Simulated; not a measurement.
```xyz
13

C     0.660    0.689   -1.808
C     0.858   -0.363   -1.019
Si   -0.490   -1.454   -0.387
Cl   -2.262   -0.944   -1.286
S    -0.654   -1.343    1.743
Si   -0.200    0.704    2.088
Cl   -1.511    1.979    1.160
H     1.482    1.311   -2.149
H    -0.334    0.971   -2.141
H     1.873   -0.602   -0.704
H    -0.247   -2.886   -0.662
H     1.156    1.053    1.616
H    -0.329    0.885    3.550
```

Charge 0, multiplicity 1.

Problem. List the PBE/def2-TZVPP orbital energies in eV. (Best estimate.)

Solution. The program gave: Occupied: -2739.06, -2739.01, -2395.91, -1781.13, -1781.09, -269.60, -269.38, -249.64, -249.59, -208.90, -190.33, -190.28, -190.17, -190.17, -190.12, -190.12, -155.01, -154.96, -154.86, -138.73, -138.68, -95.52, -95.47, -95.47, -95.42, -95.41, -95.36, -20.78, -20.65, -19.38, -18.29, -14.84, -13.50, -12.64, -11.63, -10.55, -10.07, -9.84, -9.76, -9.04, -8.90, -8.47, -7.99, -7.82, -7.58, -7.44, -7.31, -6.75. Lowest empty: -2.11, -1.10, -0.78, -0.57, -0.10, 0.12, 0.59, 0.90.
